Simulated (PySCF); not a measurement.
## Lr(66+): ionisation energy

Lr(66+) [Kr] 4d1 (2D) → Lr(67+) [Kr] (1S), as a difference of total energies. All numbers are calculated (PySCF 2.14, scalar relativity by spin-free X2C-1e, in an even-tempered Gaussian basis (17 s from 11 bohr⁻², ratio 2.5; 14 p from 14 bohr⁻², ratio 2.5; 8 d from 14 bohr⁻², ratio 2.5; 4 f from 58 bohr⁻², ratio 2.7; 3 g from 88 bohr⁻², ratio 2.7)). Correlated levels: outer shells: [Ar] 3d10 frozen; virtual orbitals above 40 to 60 times the deepest correlated orbital energy dropped. The calculations carry no spin-orbit coupling.

```csv
method,ionisation energy (eV)
UHF,4567.6
LDA,4570.9
PBE,4571.3
PBE0,4570.8
r2SCAN,4570.0
r2SCAN0,4569.8
PW91,4571.8
MP2 (outer shells),4567.3
SCS-MP2 (outer shells),4567.3
```

A first-order spin-orbit estimate (lowest level to lowest level, LS coupling) adds 63.551 eV.

Breit and QED terms and the two-electron picture change are absent.

First order in ζ underestimates the shift of j = l − 1/2 levels at high Z.

For comparison: 4630 ± 40 eV (theoretical estimate listed by NIST; NIST Atomic Spectra Database, ionization energies).
